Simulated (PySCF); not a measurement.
Job file and geometry (Å, from GFN2-xTB) of an NMR shielding run on `C12([Si@H](Br)[SiH2]O1)CC2`, C$_{3}$H$_{7}$BrOSi$_{2}$, GIAO PBE0/pcSseg-1 NMR shielding, non-relativistic, gas phase in PySCF; density fitting, a coarse starting grid and PySCF grid level 2 are the driver's defaults:

```
$ OMP_NUM_THREADS=1 python probes_run.py task.json out

{"job": {"kind": "nmr", "xc": "PBE0", "basis": "pcSseg-1"}, "charge": 0, "multiplicity": 1}
Br     0.330186     3.130251     0.443486
Si     1.048504     1.028045     0.705324
Si     2.013131    -0.203258    -1.020400
O      0.525000    -0.892788    -0.946112
C     -0.255248    -0.185967     0.027510
C     -1.301468    -0.965750     0.759321
C     -1.701619     0.032716    -0.285592
H      1.175057     0.921950     2.158313
H      3.040037    -1.171745    -0.659607
H      2.226220     0.435672    -2.314113
H     -1.475983    -0.733823     1.800165
H     -1.402126    -2.012781     0.516337
H     -2.155302     0.964452     0.020823
H     -2.067067    -0.347448    -1.227623
```

Problem. What does the program print?

Solution. 
```
coarse grid: 58184 points
cycle   1  E = -3345.7262508765  dE = -1.444e-01  |g| = 9.656e-01  |ddm| = 3.668e+00
cycle   2  E = -3345.5199107108  dE =  2.063e-01  |g| = 1.279e+00  |ddm| = 2.336e+00
cycle   3  E = -3345.8138931527  dE = -2.940e-01  |g| = 3.193e-01  |ddm| = 1.977e+00
cycle   4  E = -3345.8307637048  dE = -1.687e-02  |g| = 6.799e-02  |ddm| = 3.390e-01
cycle   5  E = -3345.8316231095  dE = -8.594e-04  |g| = 2.687e-02  |ddm| = 8.673e-02
cycle   6  E = -3345.8317968785  dE = -1.738e-04  |g| = 4.223e-03  |ddm| = 2.718e-02
cycle   7  E = -3345.8317987047  dE = -1.826e-06  |g| = 1.418e-03  |ddm| = 5.269e-03
final grid: 119368 points
cycle   8  E = -3345.8318150938  dE =  3.563e-07  |g| = 2.017e-03  |ddm| = 4.557e-03
cycle   9  E = -3345.8318141763  dE =  9.175e-07  |g| = 2.868e-03  |ddm| = 5.386e-03
cycle  10  E = -3345.8318159693  dE = -1.793e-06  |g| = 1.731e-04  |ddm| = 3.090e-03
cycle  11  E = -3345.8318159747  dE = -5.407e-09  |g| = 1.895e-05  |ddm| = 1.655e-04
cycle  12  E = -3345.8318159748  dE = -6.594e-11  |g| = 1.052e-05  |ddm| = 3.415e-05
converged SCF energy = -3345.8318159748

GIAO shielding tensors (ppm)
atom      isotropic    diamagn.    paramagn.     s11        s22        s33       span
  0 Br    2678.359    3125.310    -446.951   2463.880   2729.221   2841.974    378.094
  1 Si     308.359     879.215    -570.856    239.515    319.667    365.894    126.378
  2 Si     350.561     880.218    -529.658    288.995    316.288    446.399    157.404
  3 O      269.911     398.479    -128.568    213.327    232.513    363.893    150.566
  4 C      112.927     252.818    -139.892     68.413     72.335    198.032    129.619
  5 C      169.240     252.351     -83.110    131.945    174.634    201.142     69.197
  6 C      171.849     252.010     -80.162    133.572    174.557    207.417     73.845
  7 H       25.384      28.653      -3.270     20.688     24.631     30.832     10.144
  8 H       25.995      28.794      -2.799     22.515     24.011     31.459      8.944
  9 H       25.939      28.873      -2.934     23.175     23.566     31.077      7.903
 10 H       30.988      31.280      -0.291     25.329     28.231     39.405     14.076
 11 H       30.442      30.879      -0.437     25.725     26.879     38.723     12.998
 12 H       30.728      31.479      -0.751     24.631     29.081     38.472     13.840
 13 H       30.597      31.023      -0.427     25.829     27.103     38.858     13.029
```

Relativistic effects, spin–orbit coupling among them, are left out; they matter for Br and for the light atoms bonded to it.

Size and cost of the density-fitted run: 192 basis functions, 75 s wall time on 1 thread of an Arm Neoverse N1, shared host; peak memory 1 GiB.
